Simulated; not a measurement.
Pb XIII, 70 electrons, occupied as [Xe] 4f14 5d2.

Method: Dirac Kohn-Sham, PBE, spin-unpolarised, spherical densities, point nucleus; open shells fill j = l - 1/2 first; computed with a radial shooting solver on a logarithmic mesh with Libxc functionals.

Energy parts (eV):
| part | energy |
|---|---|
| total | -568338.22 |
| kinetic | 662053.34 |
| electron-nucleus | -1423552.86 |
| Hartree | 203561.59 |
| exchange-correlation | -10400.28 |

Orbitals (lengths in bohr, moments of r in powers of bohr; r(max) is where P^2 peaks; r(90%) holds 90 % of the orbital's charge):
orbital  occ.  eigenvalue (eV)      <r>  <1/r>    r(max)  r(90%)  small-component weight
1s1/2       2        -88203.65  0.01604  101.5  0.009835  0.0294                9.80e-02
2s1/2       2        -15944.68  0.06689  25.08   0.05736   0.105                2.26e-02
2p1/2       2        -15318.86  0.05487  25.01   0.04198  0.0918                2.27e-02
2p3/2       4        -13128.80  0.06379  19.97   0.04970   0.104                1.99e-02
3s1/2       2        -3993.076   0.1739  9.196    0.1614   0.256                7.60e-03
3p1/2       2        -3711.287   0.1644  9.103    0.1504   0.248                7.55e-03
3p3/2       4        -3222.354   0.1806  7.783    0.1659   0.270                6.75e-03
3d3/2       4        -2760.484   0.1569  7.683    0.1288   0.244                6.64e-03
3d5/2       6        -2656.415   0.1618  7.389    0.1331   0.250                6.43e-03
4s1/2       2        -1071.055   0.3836  3.909    0.3625   0.550                2.62e-03
4p1/2       2        -949.0733   0.3848  3.798    0.3601   0.559                2.53e-03
4p3/2       4        -829.0570   0.4190  3.342    0.3916   0.607                2.22e-03
4d3/2       4        -630.6128   0.4232  3.148    0.3826   0.630                2.02e-03
4d5/2       6        -608.1482   0.4341  3.046    0.3922   0.646                1.94e-03
4f5/2       6        -350.8524   0.4449  2.719    0.3464   0.703                1.59e-03
5s1/2       2        -349.8111   0.8233  1.688    0.7781    1.16                7.68e-04
4f7/2       8        -345.7219   0.4508  2.680    0.3508   0.712                1.56e-03
5p1/2       2        -306.0097   0.8644  1.587    0.8100    1.23                6.97e-04
5p3/2       4        -279.9785   0.9321  1.438    0.8765    1.32                6.18e-04
5d3/2       2        -213.9693    1.047  1.256    0.9672    1.50                4.93e-04
5d5/2       0        -209.8120    1.068  1.227    0.9880    1.53                4.78e-04

The highest occupied level is 5d3/2 at -213.97 eV. The density falls to 0.001 e/bohr^3 at r = 2.19 bohr. Summed over all electrons, <r^2> = 17.10 bohr^2, which gives a Langevin (diamagnetic) susceptibility term of -13.5 x 10^-6 cm^3/mol.

Time and hardware: the run behind this took 0.13 s on one thread (processor not recorded).
